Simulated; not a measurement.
Reactions of `FC(F)(Cl)C[SiH3]`.

Computed with an electronic-structure code on PBE0-D4/def2-TZVP structures; ΔE is electronic, products minus reactants. CBS: MP2 limit from def2 TZ/QZ plus the TZ coupled-cluster correction, frozen cores. This one scheme is used for every species. Functionals use def2-TZVPP. Each species was taken in one conformer, which may not be the lowest.

| reaction | r2SCAN-D4 (kcal/mol) | PBE-D4 (kcal/mol) | PBE0-D4 (kcal/mol) | CCSD(T)/CBS(def2) (kcal/mol) |
| --- | --- | --- | --- | --- |
| `FC(F)(Cl)C[SiH3]` + `NCF` → `FCN[SiH3]` + `CC(F)(F)Cl` | -11.8 | -10.5 | -11.1 | -12.3 |
| `FC(F)(Cl)C[SiH3]` + `[NH2][AlH2]` → `[NH2][AlH][SiH3]` + `CC(F)(F)Cl` | -5.7 | -7.6 | -7.0 | -4.6 |
| `FC(F)(Cl)C[SiH3]` + `CC#CS` → `CC#CS[SiH3]` + `CC(F)(F)Cl` | -17.4 | -17.2 | -17.5 | -17.1 |
| `FC(F)(Cl)C[SiH3]` + `[AlH2][NH][SiH3]` → `[AlH2][N]([SiH3])[SiH3]` + `CC(F)(F)Cl` | -14.9 | -13.9 | -14.7 | -15.6 |
| `FC(F)(Cl)C[SiH3]` + `F[SiH3]` → `F[SiH2]C[SiH3]` + `FC(F)Cl` | -8.5 | -9.1 | -9.3 | -8.2 |
| `FC(F)(Cl)C[SiH3]` + `NC(O)O` → `OC(O)N[SiH3]` + `CC(F)(F)Cl` | -11.7 | -10.3 | -11.0 | -11.8 |
| `FC(F)(Cl)C[SiH3]` + `BO[SiH2]S` → `BO[SiH2]S[SiH3]` + `CC(F)(F)Cl` | -18.3 | -18.1 | -18.5 | -17.9 |
| `FC(F)(Cl)C[SiH3]` + CH₄ → `CC(F)(F)Cl` + `C[SiH3]` | -1.1 | -0.9 | -1.2 | -1.0 |
| `FC(F)(Cl)C[SiH3]` + `C=C` → `C=CC[SiH3]` + `FC(F)Cl` | 2.8 | 1.2 | 1.5 | 3.2 |

Largest T1 diagnostic: 0.013, for `[NH2][AlH][SiH3]`.

Wall-clock times of runs on species here (5 to 12 atoms): PBE-D4/def2-TZVPP single point (21 runs), 0.3 to 3.7 s each; PBE0-D4/def2-TZVP vibrational analysis (16 runs), 1.7 s to 3.1 min each. They ran on 2 to 4 threads of various AMD EPYC, Arm Neoverse and Intel Xeon processors (where recorded). Some hosts were shared, and the program was a development build.
